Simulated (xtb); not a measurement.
The aim was a calculation of F$_{4}$Te, triplet, at a GFN2-xTB geometry (a higher spin typed on purpose: for a closed-shell molecule this is an excited state), atoms displaced at random by about 0.06 Å a coordinate with GFN2-xTB (xtb).

Input for xtb:
```
$ xtb mol.xyz --gfn 2 --chrg 0 --uhf 2 --ohess --alpb ch2cll2 --json

# file mol.xyz
5

Te    -0.09503885    -0.01827724     0.03183342
F     -0.24063075     1.83439345     0.95058379
F      0.20103559    -1.39128853    -1.10956103
F     -0.45186474    -1.41993983     1.50330778
F      0.44241290     1.16511252    -1.53983304
```

It wrote (shortened):

```
   ID    Z sym.   atoms
    1   52 Te     1
    2    9 F      2-5

           -------------------------------------------------
          |                Calculation Setup                |
           -------------------------------------------------

########################################################################
[ERROR] Program stopped due to fatal error
-2- Could not setup defaults
-1- solv_model_loadInternalParam: solvent: 'ch2cll2' is not parametrized
########################################################################
```

Task: What went wrong, and how is it mended?

Result: The solvent name is misspelt. The program stops before any SCF cycle: `-1- solv_model_loadInternalParam: solvent: 'ch2cll2' is not parametrized`. Mend: a solvent from the ALPB list, or none as in the mended run.
```diff
-$ xtb mol.xyz --gfn 2 --chrg 0 --uhf 2 --ohess --alpb ch2cll2 --json
+$ xtb mol.xyz --gfn 2 --chrg 0 --uhf 2 --ohess --json
```
The mended run converges to -21.99418 Eh.
